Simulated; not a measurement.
C₃H₆CuNO⁺, that is Cu(NCMe)(OMe) with one electron fewer. The state is a doublet with charge 1. Geometry r2SCAN-D4/def2-SVP, that of the neutral singlet; atoms count from 1.

```xyz
12

Cu   -0.7562   -0.4470    0.3413
N     0.9621    0.0317    0.3361
C     2.0840    0.3535    0.3152
C     3.4735    0.7538    0.2910
H     3.9853    0.4013    1.2001
H     3.5563    1.8510    0.2454
H     3.9829    0.3255   -0.5866
O    -2.4387   -0.9727    0.4232
C    -3.4626   -0.6446   -0.4435
H    -3.6774    0.4492   -0.5039
H    -4.4152   -1.1228   -0.1231
H    -3.2941   -0.9789   -1.4952
```

Estimate the Mulliken populations from the PBE0/def2-TZVP orbitals of the program.


```tsv
atom	charge (e)	spin (α − β)	d electrons
Cu1	0.29	0.19	9.64
N2	0.06	-0.02	–
C3	0.04	0.02	–
C4	-0.24	0.00	–
H5	0.21	0.00	–
H6	0.21	0.00	–
H7	0.21	0.00	–
O8	-0.16	0.70	–
C9	-0.19	-0.03	–
H10	0.19	0.07	–
H11	0.18	0.00	–
H12	0.19	0.07	–
```
Mulliken values and Mayer orders depend strongly on the basis.

Where does the spin sit?

Summed by element: Cu 0.19, N -0.02, C -0.01, H 0.14, O 0.70, of 1 unpaired in all. Largest on single atoms: O8 0.70, Cu1 0.19, H12 0.07.

And the Mayer bond orders between bonded heavy atoms (over 0.3)?

Cu1–N2 0.87 (1.78 Å); Cu1–O8 0.94 (1.76 Å); N2–C3 2.59 (1.17 Å); C3–C4 1.02 (1.45 Å); O8–C9 0.96 (1.38 Å).
